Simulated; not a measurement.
Pulling on the Ga1–H2 bond in GaH5O (SMILES O.[GaH3]) (multiplicity 1 held, fragments rigid). Energies count from the point at 1.574 Å.
Geometry at that point (charge 0, multiplicity 1):
```xyz
7

Ga    -0.450     0.232    -0.071
H     -0.654     0.709     1.415
H      0.141     1.263    -1.116
H     -1.224    -1.025    -0.619
O      1.467    -0.835     0.301
H      2.141    -0.233     0.640
H      1.818    -1.216    -0.513
```

R- and RO- levels are restricted; in cc, def2 and unpolarised 6-31G sets they are followed outwards from rest. Active spaces are followed from a long bond inwards. Levels need not reach the same state.

Correlated levels freeze the cores. Filled d and f shells under p-block atoms count as core.

Run with an electronic-structure code (Gaussian basis) for Hartree–Fock, density functionals and correlated methods. Values without a source in brackets are computed.

Energies in kJ/mol.

```csv
R (Å),R-MP2/cc-pVDZ,R-CCSD(T)/cc-pVDZ,"FIC-MRCISD on CASSCF(2,2)/cc-pVDZ","FIC-MRCISD+Q on CASSCF(2,2)/cc-pVDZ"
1.259,116,118,118,117
1.417,24,25,25,25
1.574,0,0,0,0
1.732,12,11,10,11
1.889,43,39,39,40
2.125,104,96,94,96
2.361,169,154,152,154
2.755,267,237,233,236
3.149,347,292,288,292
3.621,417,323,324,328
4.251,472,324,341,345
5.038,488,306,345,349
```

Doubts at one or more of the structures used: a restricted determinant that unrestricted orbitals would lower (R-MP2/cc-pVDZ, R-CCSD(T)/cc-pVDZ); other coupled-cluster roots lie near (R-CCSD(T)/cc-pVDZ); T1 above 0.05 (R-CCSD(T)/cc-pVDZ).

The program is an electronic-structure code.
